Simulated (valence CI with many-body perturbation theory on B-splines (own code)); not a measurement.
Values are calculated unless marked as measured or tabulated.
Es²⁷⁺ in three bases

Level of theory: relativistic CI+MBPT: four valence electrons over a frozen Dirac-Fock core [Xe] 4f14, radial functions for each j: 7 s, 7 p, 8 d, 6 f, 4 g, 1 h, with the one-electron correlation potential Σ1, the two-electron term Σ2, the three-electron term Σ3, Breit, model QED; selected CI, second order for the rest, scaled by the run's own slope (own B-spline code, finite nucleus).

The last digits are not significant, and no measured levels were compared; by estimate large intervals hold to a few tenths of a per cent, small ones and those within an open d or f shell to about a per cent. Only levels of the ground parity were solved; by the run's estimate the other parity begins above the list, which can be wrong where configurations are misplaced.

The reference run has the lowest level (5d3/2^4) J=0 and an ionisation energy of 791.767 eV. Its largest variational space holds 18217 state functions.

Levels are named by their leading jj configuration (3d3/2^4 stands for four electrons in 3d with j = 3/2), which in mixed levels can hold well under half, so a name can repeat and another be missing. Letters in brackets count levels of one name in rising energy.

Changed runs:
A. basis 6 s, 6 p, 5 d, 5 f, 1 g
B. basis 5 s, 5 p, 4 d, 4 f

Excitation energies of the reference run in cm⁻¹, and shifts in cm⁻¹:

```tsv
Level	Reference	A	B
(5d3/2^3 5d5/2) J=1	122460	-246	-525
(5d3/2^3 5d5/2) J=4	149453	-34	+391
(5d3/2^3 5d5/2) J=2	152880	-126	+344
(5d3/2^3 5d5/2) J=3	159670	-78	+562
(5d3/2^2 5d5/2^2) J=0 [a]	263955	-265	-571
(5d3/2^2 5d5/2^2) J=2 [a]	264746	-263	-124
(5d3/2^2 5d5/2^2) J=4 [a]	271399	-251	-170
(5d3/2^2 5d5/2^2) J=3 [a]	273384	-286	-98
(5d3/2^2 5d5/2^2) J=5	283727	-153	+392
(5d3/2^2 5d5/2^2) J=1	291000	-154	+522
(5d3/2^2 5d5/2^2) J=6	291726	-71	+692
(5d3/2^2 5d5/2^2) J=3 [b]	298408	-92	+906
Ionisation energy (eV)	791.767	-0.070	-0.151
```

Cost: 3 timed runs behind this took 53 to 79 s of wall time each, on one thread of Arm Neoverse V1. The hosts were shared with other jobs, which can slow a run.
